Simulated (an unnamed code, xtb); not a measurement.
**Relative energy of two structures of C2HBF−**

Structure X is `[C-]#CBF`, a singlet and structure Y is a singlet given by its coordinates. Both are isolated ions in the gas phase, relaxed with PBE-D3(BJ)/def2-SVPD.

X (Å):

| atom | x (Å) | y (Å) | z (Å) |
| --- | --- | --- | --- |
| C | 1.5662 | -1.8003 | -0.1725 |
| C | 0.7893 | -0.8229 | 0.0746 |
| B | -0.1434 | 0.3081 | 0.2777 |
| F | -0.2561 | 0.9854 | 1.4883 |
| H | -0.9065 | 0.7716 | -0.5692 |

Y (Å):

```tsv
atom	x (Å)	y (Å)	z (Å)
C	0.2821	-0.2992	-1.2637
C	0.7112	0.9646	-0.7748
B	-0.7076	0.4970	-0.5764
F	-1.9890	0.7089	-0.0870
H	0.7962	-1.1176	-1.8187
```

Close contacts (Å): C1–C2 1.42, C1–B3 1.44, C2–B3 1.51, B3–F4 1.39, C1–H5 1.11.

Runs give these differences E(Y) − E(X): GFN2-xTB +34.9 kcal/mol; HF/STO-3G +25.4 kcal/mol (at GFN2-xTB geometries); r2SCAN-D4/def2-SVPD +22.1 kcal/mol (at GFN2-xTB geometries).

Problem. Estimate E(Y) − E(X) at the level CCSD(T)/def2-SVPD + ΔMP2/def2-TZVPPD.

Solution. Calculated at CCSD(T)/def2-SVPD + ΔMP2/def2-TZVPPD: E(Y) − E(X) = +23.6 kcal/mol, so structure X lies lower.

How the difference moves with the method:

| level | geometry | E(Y) − E(X) (kcal/mol) | departure from the last row (kcal/mol) | job, with rough time for the two |
| --- | --- | --- | --- | --- |
| GFN2-xTB | GFN2-xTB | +34.9 | +11.2 | optimisation |
| HF/STO-3G | GFN2-xTB | +25.4 | +1.8 | single point, 0.2 s |
| r2SCAN-D4/def2-SVPD | GFN2-xTB | +22.1 | −1.6 | single point, 3.7 s |
| PBE-D3(BJ)/def2-SVPD | PBE-D3(BJ)/def2-SVPD | +17.8 | −5.9 | optimisation, 18 s |
| HF/def2-SVPD | PBE-D3(BJ)/def2-SVPD | +23.8 | +0.1 | part of the CCSD(T) run |
| MP2/def2-SVPD | PBE-D3(BJ)/def2-SVPD | +22.4 | −1.3 | part of the CCSD(T) run |
| CCSD(T)/def2-SVPD | PBE-D3(BJ)/def2-SVPD | +23.1 | −0.5 | single point |
| CCSD(T)/def2-SVPD + ΔMP2/def2-TZVPPD | PBE-D3(BJ)/def2-SVPD | +23.6 |  | single point, 21 s |

None of the levels shown reverses the order. The largest departure from CCSD(T)/def2-SVPD + ΔMP2/def2-TZVPPD is that of GFN2-xTB, 11.2 kcal/mol. The last row adds to CCSD(T) the change of the MP2 difference between the two basis sets, here +0.5 kcal/mol.

With harmonic frequencies from PBE-D3(BJ)/def2-SVPD (ideal gas, rigid rotor, one conformer each, 298.15 K, 1 atm): on the last row, ΔE + ΔZPE = +24.5, ΔH = +24.2, ΔG = +25.0 kcal/mol.

The correlated steps freeze 4 core orbitals. Run with the unnamed code, xtb 6.7.1; the last row on 1 thread of Arm Neoverse V1 on a shared host.
